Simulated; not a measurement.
Reaction (formal exchange of groups at a Zn–S bond): `C[CH2][Zn][SH]` + `CSC` → `C[CH2][Zn][CH3]` + `CSS`

Computed with an electronic-structure code on PBE0-D4/def2-TZVP structures; ΔE is electronic, products minus reactants. CCSD(T)/CBS is the MP2 limit (def2-TZVPP, def2-QZVPP) plus CCSD(T) − MP2 in def2-TZVPP, frozen cores. Scalar relativity is left out up to krypton. One conformer a species, not always the lowest.

`C[CH2][Zn][SH]`:

Cartesian coordinates in Å:
```
C -0.205 0.324 -1.426
C -0.558 0.759 -0.005
Zn 0.212 -0.341 1.407
S 1.065 -1.559 3.002
H -0.544 -0.692 -1.640
H -0.666 0.980 -2.172
H 0.873 0.347 -1.605
H -0.234 1.790 0.170
H -1.644 0.757 0.135
H 1.701 -2.364 2.133
```

`CSC`:

Cartesian coordinates in Å:
```
C -0.650 0.449 -1.118
S 1.023 0.346 -0.478
C 0.685 -0.437 1.102
H -1.093 -0.543 -1.230
H -0.591 0.918 -2.101
H -1.283 1.064 -0.475
H 0.229 -1.420 0.967
H 1.642 -0.563 1.611
H 0.038 0.186 1.722
```

`C[CH2][Zn][CH3]`:

```xyz
12

C     0.209    1.822   -1.045
C     0.883    0.461   -0.873
Zn    0.000   -0.761    0.372
C    -0.880   -1.975    1.611
H     0.151    2.372   -0.101
H     0.750    2.461   -1.752
H    -0.813    1.728   -1.420
H     0.959   -0.043   -1.843
H     1.917    0.596   -0.534
H    -1.957   -2.018    1.423
H    -0.734   -1.655    2.646
H    -0.484   -2.990    1.516
```

`CSS`:

Z-matrix (Å, degrees):
```
C
S 1 1.802
H 1 1.089 2 110.8
H 1 1.090 2 111.1 3 123.0
H 1 1.093 2 106.0 3 -118.4
S 2 2.037 1 103.0 3 -56.7
H 6 1.349 2 99.3 1 -87.6
```

```csv
species,CCSD(T)/CBS(def2) energy (Eh)
`C[CH2][Zn][SH]`,-2255.90314
`CSC`,-477.48821
`C[CH2][Zn][CH3]`,-1897.34448
`CSS`,-836.00794
```

**Question.** Work out ΔE.

**Answer.** ΔE = (-1897.34448) + (-836.00794) − (-2255.90314) − (-477.48821) = 0.03893 Eh = +1.06 eV.

Largest T1 diagnostic among the species: 0.013.

In def2-TZVPP, CCSD(T) changes the Hartree–Fock value by −0.23 eV (the triples alone add −0.03 eV) and MP2 changes it by −0.25 eV. From PBE to PBE0 (25 % exact exchange), in def2-TZVPP and without D4, ΔE moves by +0.10 eV. At CCSD(T), def2-SVP lies +0.06 eV from the extrapolated value and def2-TZVPP −0.01 eV.

Wall times of runs on species here (7 to 12 atoms): CCSD(T)/def2-SVP single point (2 runs), 1 to 1.6 s each on 2 threads; MP2/def2-QZVPP single point (2 runs), 11 to 12 s each on 2 threads; PBE0-D4/def2-TZVP relaxation (4 runs), 10 to 52 s each on 2 threads, plus one NVIDIA H100 GPU for one of the runs; PBE0-D4/def2-TZVP vibrational analysis (4 runs), 57 s to 7.7 min each on 2 threads, plus one NVIDIA H100 GPU for one of the runs. The processor was AMD EPYC 7R13 (where recorded). Some hosts and some GPUs were shared with other jobs. The program was a development build.
